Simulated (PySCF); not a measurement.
Compound: C7H9N.
Structure used (GFN2-xTB), in Å, numbered top down from 1:
```xyz
17
C7H9N angstrom
N      2.6425   -0.2531    0.4922
C      1.7616    0.8101    0.0180
C      0.3162    0.3842   -0.0727
C     -0.1731   -0.2110   -1.2291
C     -1.4777   -0.6679   -1.2891
C     -2.3095   -0.5392   -0.1898
C     -1.8296    0.0462    0.9694
C     -0.5247    0.5023    1.0274
H      2.5854   -1.0521   -0.1317
H      2.3425   -0.5646    1.4109
H      2.1267    1.1222   -0.9642
H      1.8651    1.6514    0.7086
H      0.4725   -0.3114   -2.0909
H     -1.8464   -1.1242   -2.1962
H     -3.3298   -0.8906   -0.2374
H     -2.4741    0.1486    1.8305
H     -0.1547    0.9612    1.9342
```

Method used: PySCF 2.14.0, density-fitted response routines, TDDFT wB97X-D/def2-SVPD, vertical, gas phase, core orbitals frozen in the response.

Transition dipole moments from the ground state, in atomic units and in the frame of the coordinates above (overall signs are arbitrary), for the states with f of 0.002 or more among the lowest 8:

```tsv
state	E (eV)	μx	μy	μz
S1	5.457	-0.019	0.038	0.120
S2	6.017	-0.781	-0.033	-0.111
S3	6.464	-0.692	-0.046	-0.094
S4	6.547	-0.076	0.156	0.491
S6	7.179	1.838	0.610	0.109
S7	7.188	0.249	-0.465	-1.488
S8	7.478	-0.214	-0.030	-0.025
```

(1) What oscillator strength does each state have?

(2) What is the point group, and which symmetry does each of these states have?

(3) Which bond between heavy atoms lies closest to the direction of the S6 transition dipole?

(4) What angle do the transition dipoles of S6 and S7 make?

(5) How is the summed strength of these states shared among x, y and z?

(6) What peak molar absorption coefficient would the strongest computed level give as a lone Gaussian band 0.3 eV wide at half height?

## Answers

(1) f = (2/3) ΔE |μ|² with ΔE in hartree (27.2114 eV).

```json
{"state": "S1", "|μ|² (au)": "0.016", "|μ| (D)": "0.32", "f": "0.002"}
{"state": "S2", "|μ|² (au)": "0.623", "|μ| (D)": "2.01", "f": "0.092"}
{"state": "S3", "|μ|² (au)": "0.490", "|μ| (D)": "1.78", "f": "0.078"}
{"state": "S4", "|μ|² (au)": "0.271", "|μ| (D)": "1.32", "f": "0.044"}
{"state": "S6", "|μ|² (au)": "3.762", "|μ| (D)": "4.93", "f": "0.662"}
{"state": "S7", "|μ|² (au)": "2.493", "|μ| (D)": "4.01", "f": "0.439"}
{"state": "S8", "|μ|² (au)": "0.047", "|μ| (D)": "0.55", "f": "0.009"}
```

(2) Cs. From a totally symmetric ground state, an allowed state transforms like the component of the dipole operator along its μ. Polarised normal to the mirror plane, so A″: S1, S4 and S7. Polarised in the mirror plane, so A′: S2, S3, S6 and S8.

(3) C4–C5, C7–C8 and C2–C3, at 1° from it; next C3–C4, C6–C7 and C3–C8 at 59°.

(4) |cos θ| = |μa·μb| / (|μa| |μb|) = 0.00, so θ ≈ 90° (taken between 0 and 90°, since the signs are arbitrary).

(5) (2/3) Σ ΔE μα² gives 0.780 for x, 0.108 for y and 0.436 for z, 1.325 in all.

(6) ε(max) = 2.175×10⁸ f / FWHM, with the width in cm⁻¹. S6: 2.175×10⁸ × 0.6617 / 2420 ≈ 59000 L mol⁻¹ cm⁻¹.

One conformer stands for the species.

Time and hardware: the TDDFT wB97X-D/def2-SVPD run behind this (17 atoms in its input) took 82 s of wall time on one thread (processor not recorded).
